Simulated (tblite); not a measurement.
Problem. What does the GFN2-xTB structure of `N#Cc1cncs1` look like in three dimensions?

Solution. 
```xyz
9
C4H2N2S angstrom
N      3.230    0.198   -0.042
C      2.083    0.174   -0.044
C      0.687    0.137   -0.044
C     -0.129   -0.911    0.317
N     -1.445   -0.664    0.217
C     -1.680    0.526   -0.204
S     -0.280    1.494   -0.531
H      0.213   -1.871    0.657
H     -2.665    0.922   -0.353
```

Orientation and origin are arbitrary. Atoms count from 1 in this order. The 5-membered ring C3–C4–N5–C6–S7 has internal angles of 87.7° to 115.6° (sum 540°, against 540° for a flat polygon); it is planar, 0.00 Å rms from its mean plane, widest ring torsion 0°. The 3 C–N bonds span 1.147 Å (N1≡C2, drawn triple) to 1.343 Å (C4–N5, aromatic), a spread of 0.196 Å. The C–C distances run from 1.375 Å (C3–C4, aromatic) to 1.397 Å (C2–C3, drawn single), a spread of 0.022 Å. The 7 heavy atoms lie in one plane (0.000 Å rms).

Bonds between heavy atoms (Å): N1≡C2 1.147, C2–C3 1.397, C3–C4 1.375, C4–N5 1.343, N5–C6 1.284, C6–S7 1.733, C3–S7 1.736.

Structure optimised with GFN2-xTB, isolated species.

Point group: Cs (tolerance 0.08 Å). Its GFN2-xTB frequencies are all real (lowest 144 cm⁻¹).

These are computed values.

Wall time of the runs with 9 atoms in the input: GFN2-xTB geometry optimisation, 0.39 s; GFN2-xTB harmonic vibrations run, 0.63 s. They ran on one thread of Intel Xeon at 2.5 GHz. Each time covers all that its run computed. The hosts were shared, so the times are rough.
